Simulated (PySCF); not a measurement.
Chain-length series, n-germane mercapto/mercapto (end groups after the name). Gas-phase values, no solvent. One relaxed conformer stands for each flexible species; it need not be the lowest. Strings in code marks are SMILES.

Level of theory: r2SCAN-D4/def2-TZVP // B3LYP-D3(BJ)/def2-SVP in PySCF. 

```csv
n,species,HOMO–LUMO gap (eV)
2,`[SH][GeH2][GeH2][SH]`,4.60
3,`[SH][GeH2][GeH2][GeH2][SH]`,4.29
4,`[GeH2]([GeH2][GeH2][SH])[GeH2][SH]`,4.21
6,`[SH][GeH2][GeH2][GeH2][GeH2][GeH2][GeH2][SH]`,4.02
```

Task: Fit the HOMO–LUMO gap to a + b/n by least squares and give the limit of the infinite chain.

Result: a = 3.75 eV and b = 1.69 eV, with a largest residual of 0.04 eV. The limit a is a rough one, since such series level off at large n.
